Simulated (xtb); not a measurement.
Here is a job for xtb.
```
$ xtb mol.xyz --gfn 2 --gbsa acetonitrile --json

# file mol.xyz
7

C     -0.00144414     0.73000800    -0.35995311
O     -0.00748305     0.00189188     0.82965293
C      0.00790651    -0.73164183    -0.35653572
H      0.91359944     1.26850639    -0.57927564
H     -0.91922625     1.25674262    -0.59577996
H     -0.90305435    -1.27117243    -0.58986961
H      0.92977134    -1.25940866    -0.57336529
```

Problem. What does this run give for the total energy, HOMO-LUMO gap, dipole moment?

Solution. 
The total energy comes out as -10.3514 Eh. The HOMO-LUMO gap comes out as 9.16 eV and the dipole moment is 2.24 D.
